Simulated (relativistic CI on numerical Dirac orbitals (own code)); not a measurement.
## Electric-dipole transitions in Rf⁶⁷⁺

Computed by Dirac-Coulomb-Breit CI, orbitals from a KLI potential per configuration, QED by a radiative potential, unscaled Slater integrals (own radial code, finite nucleus).

Configurations in the expansion (outside the closed core [Ar] 3d10): 4s²4p⁶4d, 4s²4p⁶4f, 4s²4p⁵4d², 4s²4p⁵4d4f, 4s4p⁶4d², 4s4p⁶4d4f, 4s²4p⁶5s, 4s²4p⁶5p, 4s²4p⁶5d, 4s²4p⁵4d5s, 4p⁶4d²4f, 4s²4p⁶5f, 4s4p⁶4f5s, 4s²4p⁵4d5p, 4s²4p⁶5g, 4s²4p⁵4d5d, 4s4p⁶4d5s, 4p⁶4d³, 4p⁵4d⁴, 4p⁵4d³4f, 4p⁶4d4f², 4p⁶4f³, 4p⁵4d²4f², 4p⁵4d4f³, 4p⁶4f²5s, 4s4p⁶4f², 4s4p⁵4f³, 4s4p⁶4f5p, 4s4p⁵4f²5p, 4p⁶4f²5p. Double excitations out of closed p, d and f shells are left out; levels of such configurations are missing from the list, as are those of other unlisted configurations, and high levels can miss mixing partners. These lack a partner that the ground configuration has and come out too high: 4s²4p⁵4d5s, 4s²4p⁵4d5p, 4s²4p⁵4d5d, 4s²4p⁶5d, 4s²4p⁶5f.

```csv
λ vac (nm),Lower,Upper,A (s⁻¹),gf,Branching (%)
0.56481,4s²4p⁶4d ²D3/2 [1],4s²4p⁵4d5d ²D°3/2 [328],4.70e+13,9.00e-01,91.4
0.56500,4s²4p⁶4d ²D3/2 [1],4s²4p⁵4d5d ²F°5/2 [326],6.26e+13,1.80e+00,93.4
0.56505,4s²4p⁶4d ²D5/2 [2],4s²4p⁵4d5d ²F°7/2 [368],4.67e+13,1.79e+00,91.3
0.56508,4s²4p⁶4d ²D5/2 [2],4s²4p⁵4d5d ²P°3/2 [367],6.87e+13,1.32e+00,93.7
0.56659,4s²4p⁶4d ²D5/2 [2],4s²4p⁵4d5d ²D°5/2 [363],4.22e+13,1.22e+00,90.9
0.60101,4s²4p⁶4d ²D3/2 [1],4s²4p⁶5f ²F°5/2 [289],6.36e+13,2.07e+00,92.0
0.63028,4s²4p⁶4d ²D5/2 [2],4s²4p⁶5f ²F°7/2 [290],7.24e+13,3.45e+00,99.4
0.71619,4s²4p⁶4f ²F°5/2 [23],4s²4p⁶5g ²G7/2 [320],7.64e+13,4.70e+00,56.9
0.71677,4s²4p⁶4f ²F°7/2 [24],4s²4p⁶5g ²G9/2 [330],1.13e+14,8.68e+00,85.1
0.75273,4s²4p⁶4d ²D5/2 [2],4s²4p⁵4d5s ²D°5/2 [240],2.57e+13,1.31e+00,99.8
0.75514,4s²4p⁶4d ²D3/2 [1],4s²4p⁵4d5s ²D°3/2 [209],3.16e+13,1.08e+00,99.8
0.75552,4s²4p⁶4d ²D3/2 [1],4s²4p⁵4d5s ²F°5/2 [207],2.50e+13,1.28e+00,99.8
0.75830,4s²4p⁶4d ²D5/2 [2],4s²4p⁵4d5s ²F°7/2 [236],2.52e+13,1.74e+00,99.8
1.3653,4s²4p⁶4d ²D3/2 [1],4s²4p⁵4d² ²D°3/2 [110],3.59e+13,4.02e+00,99.9
1.3662,4s²4p⁶4f ²F°7/2 [24],4s²4p⁵4d4f ²D5/2 [156],2.07e+13,3.47e+00,81.8
1.3726,4s²4p⁶4d ²D5/2 [2],4s²4p⁵4d² ²P°3/2 [118],2.30e+13,2.60e+00,100.0
1.3758,4s²4p⁶4f ²F°7/2 [24],4s²4p⁵4d4f ²G9/2 [155],1.72e+13,4.88e+00,83.0
1.3767,4s²4p⁶4d ²D5/2 [2],4s²4p⁵4d² ²F°7/2 [117],2.29e+13,5.21e+00,100.0
1.3767,4s²4p⁶4d ²D3/2 [1],4s²4p⁵4d² ²P°1/2 [108],1.71e+13,9.74e-01,100.0
1.3787,4s²4p⁶4f ²F°7/2 [24],4s²4p⁵4d4f ²F7/2 [154],1.94e+13,4.42e+00,81.8
1.3814,4s²4p⁶4d ²D5/2 [2],4s²4p⁵4d² ²D°5/2 [116],2.37e+13,4.08e+00,100.0
1.4249,4s²4p⁶4d ²D3/2 [1],4s²4p⁵4d² ⁴G°5/2 [97],6.02e+12,1.10e+00,99.9
1.5173,4s²4p⁵4d² ⁴F°5/2 [5],4s4p⁶4d² ⁴F5/2 [120],6.79e+12,1.41e+00,28.0
1.5189,4s²4p⁵4d² ²H°11/2 [13],4s4p⁶4d² ²G9/2 [130],1.33e+13,4.59e+00,56.8
1.5193,4s²4p⁵4d4f ²I11/2 [35],4s4p⁶4d4f ⁴H°9/2 [182],1.38e+13,4.77e+00,59.5
1.5197,4s²4p⁵4d² ⁴D°3/2 [3],4s4p⁶4d² ⁴F3/2 [119],9.65e+12,1.34e+00,37.8
1.5199,4s²4p⁵4d² ²G°7/2 [6],4s4p⁶4d² ⁴F5/2 [120],1.52e+13,3.16e+00,62.7
1.5254,4s²4p⁵4d² ⁴F°7/2 [10],4s4p⁶4d² ⁴F5/2 [128],1.02e+13,2.14e+00,42.1
1.5259,4s²4p⁵4d² ²P°3/2 [7],4s4p⁶4d² ⁴P1/2 [125],2.23e+13,1.56e+00,90.5
1.5264,4s²4p⁵4d² ⁴G°9/2 [9],4s4p⁶4d² ⁴F7/2 [127],1.33e+13,3.71e+00,55.6
1.5275,4s²4p⁵4d² ⁴G°11/2 [25],4s4p⁶4d² ⁴F9/2 [137],1.30e+13,4.56e+00,57.7
2.7018,4s²4p⁶4d ²D3/2 [1],4s²4p⁶4f ²F°5/2 [23],6.02e+12,3.95e+00,100.0
2.7753,4s²4p⁵4d² ⁴F°5/2 [5],4s²4p⁵4d4f ⁴G7/2 [45],2.11e+12,1.95e+00,75.1
2.7801,4s²4p⁵4d² ⁴D°3/2 [3],4s²4p⁵4d4f ⁴F5/2 [43],1.74e+12,1.21e+00,70.8
2.7965,4s²4p⁵4d² ²G°7/2 [6],4s²4p⁵4d4f ²H9/2 [44],2.67e+12,3.13e+00,98.2
2.8221,4s²4p⁵4d² ²G°9/2 [19],4s²4p⁵4d4f ²H11/2 [81],2.01e+12,2.88e+00,92.8
2.8318,4s²4p⁵4d² ²H°11/2 [13],4s²4p⁵4d4f ²I13/2 [73],2.24e+12,3.77e+00,99.6
2.8352,4s²4p⁵4d² ⁴G°9/2 [9],4s²4p⁵4d4f ⁴H11/2 [68],1.44e+12,2.09e+00,77.2
2.8780,4s²4p⁶4d ²D3/2 [1],4s²4p⁵4d² ²P°1/2 [22],4.37e+12,1.09e+00,100.0
2.8806,4s²4p⁶4d ²D5/2 [2],4s²4p⁵4d² ²D°5/2 [33],5.13e+12,3.83e+00,99.9
2.9029,4s²4p⁶4d ²D5/2 [2],4s²4p⁵4d² ²P°3/2 [32],3.81e+12,1.92e+00,99.9
2.9362,4s²4p⁶4d ²D3/2 [1],4s²4p⁵4d² ²D°3/2 [21],3.68e+12,1.90e+00,99.8
2.9933,4s²4p⁶4d ²D5/2 [2],4s²4p⁵4d² ²F°7/2 [31],2.58e+12,2.77e+00,100.0
3.0549,4s²4p⁶4f ²F°5/2 [23],4s²4p⁵4d4f ²G7/2 [94],4.07e+12,4.55e+00,94.5
3.3400,4s²4p⁵4d² ⁴G°11/2 [25],4s²4p⁵4d4f ⁴H13/2 [93],1.77e+12,4.15e+00,94.2
```

Terms are leading LS components. Brackets give the number of a level in order of energy, since labels repeat. The list gives strong lines, with weight on those to low levels, without lines whose two gauges differ by over a factor of 2.5, among the lowest 400 of 8280 levels, so that lines to higher ones, which can be the strongest, are missing. Levels whose partners in the same complex of configurations lie outside the list can be far off, and so can their lines. Rates are taken at the computed energies, electric ones in the length gauge.

At this charge energies of transitions that change n are usually good to better than 1 %, and those within a shell (Δn = 0) to a few per cent.

LS names give the leading component of a level, which can be under half, so a name can repeat, a term be missing and a line seem to break the LS rules.

The run behind this took 22 s on one thread of Arm Neoverse N1. The host was shared with other jobs.
